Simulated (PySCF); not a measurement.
Isomers of C6H9FOSi, mass 144.041 u with the commonest isotopes. Level of theory: PBE0-D3(BJ)/def2-SVP geometry optimisation, gas phase (PySCF). One conformer each, none proved a minimum here; rigid rotors.

Question: Order these by dipole moment, smallest first.
A. `[CH3:1][SiH:2]([CH3:3])[c:4]1[o:5][cH:6][cH:7][c:8]1[F:9]` with C1–Si2–C4–O5 60°
B. `[CH3:1][C:2]#[C:3][Si@@:4]1([F:5])[CH2:6][CH2:7][CH2:8][O:9]1` with C3–Si4–C6–C7 144°, Si4–C6–C7–C8 -37°, C6–C7–C8–O9 39°, C7–C8–O9–Si4 -20°
C. `[CH2:1]=[CH:2][Si@@H:3]([C:4]#[C:5][CH2:6][F:7])[O:8][CH3:9]` with C1–C2–Si3–C4 119°, C2–Si3–O8–C9 -173°
D. `[CH:1]#[C:2][C@@H:3]1[CH2:4][O:5][CH2:6][C@@H:7]([F:8])[SiH2:9]1` with C2–C3–C4–O5 176°, C3–C4–O5–C6 75°, C4–O5–C6–C7 -70°, O5–C6–C7–F8 -66°
E. `[CH3:1][C:2]#[C:3][Si@@H:4]1[O:5][CH2:6][CH2:7][C@@H:8]1[F:9]` with C3–Si4–O5–C6 -116°, Si4–O5–C6–C7 -26°, O5–C6–C7–C8 43°, C6–C7–C8–F9 77°
F. `[CH3:1][C:2]#[C:3][Si@@H:4]1[O:5][CH2:6][CH2:7][C@H:8]1[F:9]` with C3–Si4–O5–C6 -114°, Si4–O5–C6–C7 21°, O5–C6–C7–C8 -41°, C6–C7–C8–F9 -75°

Answer: A (0.83 D), E (0.98 D), C (1.42 D), D (2.01 D), B (2.93 D), F (3.31 D).

Question: Order these by rotational constant B, largest first.
A. `[CH3:1][C:2]#[C:3][Si@@:4]1([F:5])[CH2:6][CH2:7][CH2:8][O:9]1` with C3–Si4–C6–C7 144°, Si4–C6–C7–C8 -37°, C6–C7–C8–O9 39°, C7–C8–O9–Si4 -20°
B. `[CH3:1][C:2]#[C:3][Si@@H:4]1[O:5][CH2:6][CH2:7][C@@H:8]1[F:9]` with C3–Si4–O5–C6 -116°, Si4–O5–C6–C7 -26°, O5–C6–C7–C8 43°, C6–C7–C8–F9 77°
C. `[CH:1]#[C:2][C@@H:3]1[CH2:4][O:5][CH2:6][C@H:7]([F:8])[SiH2:9]1` with C2–C3–C4–O5 180°, C3–C4–O5–C6 74°, C4–O5–C6–C7 -76°, O5–C6–C7–F8 -179°
D. `[CH3:1][C:2]#[C:3][Si@@H:4]1[O:5][CH2:6][CH2:7][C@H:8]1[F:9]` with C3–Si4–O5–C6 -114°, Si4–O5–C6–C7 21°, O5–C6–C7–C8 -41°, C6–C7–C8–F9 -75°
E. `[CH2:1]=[CH:2][Si@@H:3]([C:4]#[C:5][CH2:6][F:7])[O:8][CH3:9]` with C1–C2–Si3–C4 119°, C2–Si3–O8–C9 -173°
F. `[CH:1]#[C:2][C@@H:3]1[CH2:4][O:5][CH2:6][C@@H:7]([F:8])[SiH2:9]1` with C2–C3–C4–O5 176°, C3–C4–O5–C6 75°, C4–O5–C6–C7 -70°, O5–C6–C7–F8 -66°
G. `[CH3:1][SiH:2]([CH3:3])[c:4]1[o:5][cH:6][cH:7][c:8]1[F:9]` with C1–Si2–C4–O5 60°

Answer: G (1072 MHz), F (992.0 MHz), C (943.8 MHz), B (783.6 MHz), A (747.3 MHz), D (720.7 MHz), E (627.7 MHz).

Question: Order these by rotational constant A, smallest first.
A. `[CH:1]#[C:2][C@@H:3]1[CH2:4][O:5][CH2:6][C@@H:7]([F:8])[SiH2:9]1` with C2–C3–C4–O5 176°, C3–C4–O5–C6 75°, C4–O5–C6–C7 -70°, O5–C6–C7–F8 -66°
B. `[CH2:1]=[CH:2][Si@@H:3]([C:4]#[C:5][CH2:6][F:7])[O:8][CH3:9]` with C1–C2–Si3–C4 119°, C2–Si3–O8–C9 -173°
C. `[CH3:1][C:2]#[C:3][Si@@:4]1([F:5])[CH2:6][CH2:7][CH2:8][O:9]1` with C3–Si4–C6–C7 144°, Si4–C6–C7–C8 -37°, C6–C7–C8–O9 39°, C7–C8–O9–Si4 -20°
D. `[CH3:1][SiH:2]([CH3:3])[c:4]1[o:5][cH:6][cH:7][c:8]1[F:9]` with C1–Si2–C4–O5 60°

Answer: B (1845 MHz), D (2117 MHz), A (2472 MHz), C (2661 MHz).

```csv
SMILES,point group,Ia (u·Å²),Ib (u·Å²),Ic (u·Å²),κ,μa (D),μb (D),μc (D)
C=C[Si@@H](C#CCF)OC,C1,273.87,805.17,1035.31,-0.79,0.21,1.31,0.51
C#C[C@@H]1COC[C@@H](F)[SiH2]1,C1,204.42,509.47,628.21,-0.78,0.24,0.22,1.98
C[SiH](C)c1occc1F,C1,238.69,471.32,653.79,-0.55,0.40,0.50,0.53
CC#C[Si@@]1(F)CCCO1,C1,189.91,676.25,719.42,-0.95,1.07,2.02,1.83
CC#C[Si@@H]1OCC[C@H]1F,C1,190.82,701.27,751.30,-0.95,2.41,0.19,2.26
C#C[C@@H]1COC[C@H](F)[SiH2]1,C1,200.34,535.50,694.62,-0.76,0.89,0.25,0.14
CC#C[Si@@H]1OCC[C@@H]1F,C1,191.02,644.97,729.80,-0.91,0.51,0.62,0.55
```

Time and hardware: 7 timed runs behind this (PBE0-D3(BJ)/def2-SVP geometry optimisation; inputs of 18 atoms) took 2.1 to 5 min of wall time each (median 3.1 min), on one thread of various AMD EPYC and Arm Neoverse processors. The hosts were shared with other jobs, which can slow a run.
